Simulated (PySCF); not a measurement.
# Levels of Ra⁵⁹⁺ from EOM-EA-GCCSD

Reference: closed-shell Ra⁶⁰⁺, [Ar] 3d10; one electron is added. Calculated with PySCF 2.14, two-component X2C-1e with screened spin-orbit coupling, an even-tempered Gaussian basis (17 s from 6.5 bohr⁻², ratio 2.6; 15 p from 8.5 bohr⁻², ratio 2.6; 10 d from 8.5 bohr⁻², ratio 2.6; 5 f from 8.7 bohr⁻², ratio 2.8); frozen [Ar]; the 96 highest virtual spinors dropped; of the others 70 kept and the rest restored at second order. No Breit or QED terms. Binding energies in eV.

```tsv
level	Koopmans
4s1/2	4036.0
4p1/2	3900.2
4p3/2	3637.4
```

How does correlation move these levels?

4s1/2: second order 4037.5, EOM-CCSD 4037.5; 4p1/2: second order 3901.8, EOM-CCSD 3901.8; 4p3/2: second order 3638.7, EOM-CCSD 3638.7.

For comparison, the ionisation energy of Ra⁵⁹⁺ is 4040 ± 4 eV (semi-empirical (NIST evaluation); NIST Atomic Spectra Database, ionization energies).

Timing: the PySCF run behind this took 13 s of wall time on one thread of Arm Neoverse V1. The host was shared, so the time is rough. Work shared with other runs, such as the integrals, isn't counted.
